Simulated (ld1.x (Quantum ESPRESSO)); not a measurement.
**Configuration tests for polonium (Po) (ultrasoft)**

```
Element                 : polonium (Po)
Generator               : ld1.x (Quantum ESPRESSO) 7.5
Type                    : ultrasoft
Functional              : PBE
Relativity              : scalar-relativistic
Frozen core             : [Kr] 4d10 4f14
Valence charge          : 24
Reference configuration : 5s2 5p6 5d10 6s1 6p5
Partial waves           : 5s (bound): rcut 1.15, rcutus 1.40 bohr; 6s (bound): rcut 1.15, rcutus 1.40 bohr; 5p (bound): rcut 1.30, rcutus 1.55 bohr; 6p (bound): rcut 1.30, rcutus 1.55 bohr; 5d (bound): rcut 1.60, rcutus 2.15 bohr; 5d channel at 0.3 Ry: rcut 1.60, rcutus 2.15 bohr
Local potential         : all-electron potential smoothed inside 1.80 bohr (lloc = -2)
Core correction         : none
Augmentation charge     : PSQ, radius 0.85 bohr
```

Energies are relative to the spin-unpolarised reference configuration 5s2 5p6 5d10 6s1 6p5; without spin polarisation the order of configurations can differ from experiment. Not all tests gave a result: test run stopped at test 7 of 7 (negative rho).

```tsv
valence configuration	charge	ΔE all-electron (eV)	error AE − PS (meV)
5s2 5p6 5d10 6s2 6p4	0	-11.456	+6.7
5s2 5p6 5d10 6s2 6p3	+1	-2.247	+5.4
5s2 5p6 5d10 6s2 6p2	+2	14.748	+3.5
5s2 5p6 5d10 6s0 6p6	0	11.775	+4.0
```

Question: What are ΔE and the potential's error for 5s2 5p6 5d10 6s2 6p4.3?

Answer: ΔE = -12.841 eV all-electron; the error (AE − PS) is +6.9 meV.

Question: What are ΔE and the potential's error for 5s2 5p6 5d10 6s2 6p0?

Answer: ΔE = 74.855 eV all-electron; the error (AE − PS) is +13 meV.

Levels in the configuration 5s2 5p6 5d10 6s0 6p6:

```
level  all-electron (eV)  pseudo (eV)
   5s           -175.271     -175.244
   5p           -109.510     -109.471
   5d            -36.302      -36.288
   6p             -6.867       -6.867
```

Cost: the run behind this took 1.9 s of wall time on one thread (processor not recorded).
